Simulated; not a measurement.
Reactions of C₄H₁₂O₄Sn (`C[O][Sn]([O]C)([O]C)[O]C`).

Isolated molecules relaxed with PBE0-D4/def2-TZVP; ΔE leaves out vibrations. CBS: MP2 limit from def2 TZ/QZ plus the TZ coupled-cluster correction, frozen cores. This one scheme is used for every species, atoms too. Functionals use def2-TZVPP. No spin–orbit coupling; open shells (•) take unrestricted orbitals. Spin–orbit coupling would lower the free atoms: a little for C, O; strongly for Sn. def2 core potentials past Kr. Bonds to Ga, In, Sn are less sure, by a few kJ/mol each and by 10 to 20 or more in all where they break to atoms, as the def2 sets lack core-valence functions. Scalar relativity is left out up to krypton. One conformer a species, not always the lowest.

| reaction | CCSD(T)/CBS(def2) (kJ/mol) |
| --- | --- |
| `C[O][Sn]([O]C)([O]C)[O]C` → 4 C• + 12 H• + 4 O• + Sn• | 7890 |
| `C[O][Sn]([O]C)([O]C)[O]C` + `OCO` → `COCO` + `C[O][Sn]([OH])([O]C)[O]C` | ? |
| `C[O][Sn]([O]C)([O]C)[O]C` + `C[O][GaH2]` → `CC[O][GaH2]` + `C[O][Sn]([OH])([O]C)[O]C` | -70 |
| `C[O][Sn]([O]C)([O]C)[O]C` + `O[SiH2][AlH2]` → `CO[SiH2][AlH2]` + `C[O][Sn]([OH])([O]C)[O]C` | ? |
| `C[O][Sn]([O]C)([O]C)[O]C` + H₂O → `C[O][Sn]([OH])([O]C)[O]C` + CH₃OH | -1 |
| `C[O][Sn]([O]C)([O]C)[O]C` + `[OH][In]([F])[SH]` → `C[O][In]([F])[SH]` + `C[O][Sn]([OH])([O]C)[O]C` | 2 |
| `C[O][Sn]([O]C)([O]C)[O]C` + `CC(C)N` → `C[O][Sn]([NH]C(C)C)([O]C)[O]C` + CH₃OH | 10 |
| `C[O][Sn]([O]C)([O]C)[O]C` → `[CH2]` (triplet) + `C[O][Sn]([OH])([O]C)[O]C` | 374 |

Task: Fill in the missing values. (Estimate.)

Result: The calculation gave: `C[O][Sn]([O]C)([O]C)[O]C` + `OCO` → `COCO` + `C[O][Sn]([OH])([O]C)[O]C`: -17.9 kJ/mol; `C[O][Sn]([O]C)([O]C)[O]C` + `O[SiH2][AlH2]` → `CO[SiH2][AlH2]` + `C[O][Sn]([OH])([O]C)[O]C`: -8.4 kJ/mol.

Largest T1 diagnostic: 0.016, for `C[O][In]([F])[SH]`.

Wall-clock times of runs on species here (3 to 28 atoms): PBE0-D4/def2-TZVPP single point (15 runs), 0.2 to 4.9 s each on 2 to 11 threads, plus one NVIDIA H100 GPU for 3 of the runs; PBE0-D4/def2-TZVP vibrational analysis (9 runs), 0.8 s to 3.5 min each on 2 to 4 threads. They ran on various AMD EPYC, Arm Neoverse and Intel Xeon processors (where recorded). Some hosts and some GPUs were shared, so the times are rough. The program was a development build.
